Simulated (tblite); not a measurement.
Species: C3H11PSi2 (charge -1 and doublet state).
Cartesian coordinates in Å at the GFN2-xTB level; atoms count from 1:
```
atom  x, y, z in Å
C1    -2.9322   -0.8901    0.0627
C2    -1.8607   -0.3103    0.5904
C3    -0.4920   -0.8293    0.5588
Si4    0.6105    0.2083   -0.6924
Si5    2.7646   -0.3266    0.1592
P6     0.3197    2.3377    0.0614
H7    -2.8717   -1.8610   -0.4061
H8    -3.9049   -0.4215    0.0624
H9    -1.9561    0.6754    1.0399
H10   -0.4684   -1.8741    0.2429
H11   -0.0350   -0.7615    1.5478
H12   -0.5348    0.2618   -1.7780
H13    3.6691   -0.3585    1.3734
H14    2.9152   -1.7550   -0.2385
H15    3.7045    0.3880   -0.7503
H16    1.4829    2.7903   -0.5139
H17   -0.4177    2.7385   -1.0306
```

Computed values, GFN2-xTB/tblite, gas phase, harmonic and unscaled. This tight-binding method is rough: wavenumbers can miss measured ones by several per cent, in bad cases by 10 to 20. Modes of hydrogen on phosphorus and silicon can be 10 to 20 % off. One conformer, not necessarily the lowest. Open shells enter through the occupations alone, without spin polarisation, and single modes of such species can be off by tens of per cent.

Harmonic wavenumbers (cm⁻¹): 28.7, 60.3, 82.6, 91.0, 102.8, 134.7, 164.7, 249.6, 330.8, 392.7, 414.0, 444.6, 454.6, 551.8, 650.8, 665.9, 680.0, 701.8, 726.1, 794.3, 808.4, 829.0, 896.7, 938.0, 960.5, 1007.2, 1070.7, 1161.7, 1176.6, 1212.8, 1301.1, 1326.2, 1423.7, 1492.0, 1685.1, 1753.2, 1962.0, 1978.3, 2288.8, 2407.8, 2943.9, 2960.1, 2992.4, 3062.1, 3076.6.

A = 2184, B = 1086, C = 796.5 MHz; mass 134.014 u (most abundant isotopes); point group C1, symmetry number 1; spin multiplicity 2.

What is the zero-point energy?

½Σν̃ = 25218 cm⁻¹ = 72.10 kcal/mol.

Entropy at 500 K, 1 bar (ideal gas, RRHO, classical rotation)?

Translation 43.19, rotation 31.06, vibration 57.82, spin (R ln 2) 1.38: S = 133.4 cal/(mol K).

And Cp and H(500 K) − H(0)?

Cp = 57.02 cal/(mol K), of which vibrations give 49.07 (their classical limit is 45 R = 89.4); H(500 K) − H(0) = 17.76 kcal/mol without the zero-point energy, 13.78 from vibrations.

What must be added to the electronic energy to get the Gibbs energy at 500 K and 1 bar?

ZPE + [H(500 K) − H(0)] − T·S = 72.10 + 17.76 − 66.72 = 23.14 kcal/mol.

How do the functions run with temperature in this model?

| T (K) | S (cal/(mol K)) | Cp (cal/(mol K)) | H − H(0) (kcal/mol) | G − H(0) (kcal/mol) | ln q(vib) |
| --- | --- | --- | --- | --- | --- |
| 150 | 85.4 | 26.4 | 2.72 | -10.10 | 4.63 |
| 250 | 101.3 | 36.5 | 5.87 | -19.46 | 7.88 |
| 298.15 | 108.1 | 41.2 | 7.74 | -24.50 | 9.37 |
| 400 | 121.5 | 50.0 | 12.40 | -36.21 | 12.39 |
| 600 | 144.4 | 62.8 | 23.75 | -62.86 | 17.94 |
| 900 | 172.3 | 74.7 | 44.54 | -110.52 | 25.39 |

q(vib) and H(0) count from the zero-point level.

Which modes carry the vibrational entropy at 500 K?

28.7 cm⁻¹: 6.94; 60.3 cm⁻¹: 5.47; 82.6 cm⁻¹: 4.85; 91.0 cm⁻¹: 4.66; 102.8 cm⁻¹: 4.41; 134.7 cm⁻¹: 3.88 cal/(mol K); the other 39 give 27.60 together.

Blend soft modes into free rotors: weight 1/[1 + (100 cm⁻¹/ν̃)⁴] for the oscillator and the rest for a rotor with moment μB/(μ + B), μ = h/(8π²ν), B = 10⁻⁴⁴ kg m². What vibrational entropy results?

51.73 cal/(mol K) in place of 57.82, which changes −T·S at 500 K by +3.05 kcal/mol.

Hindered rotation and anharmonicity are outside this model. Other conformers, if any are populated, would add a mixing term that is left out. The structure is chiral; the term R ln 2 for an equal mix with its mirror image is left out.

The GFN2-xTB harmonic vibrations run behind this (17 atoms in its input) took 0.77 s of wall time on one thread of Arm Neoverse V1. The host was shared with other jobs, which can slow a run.
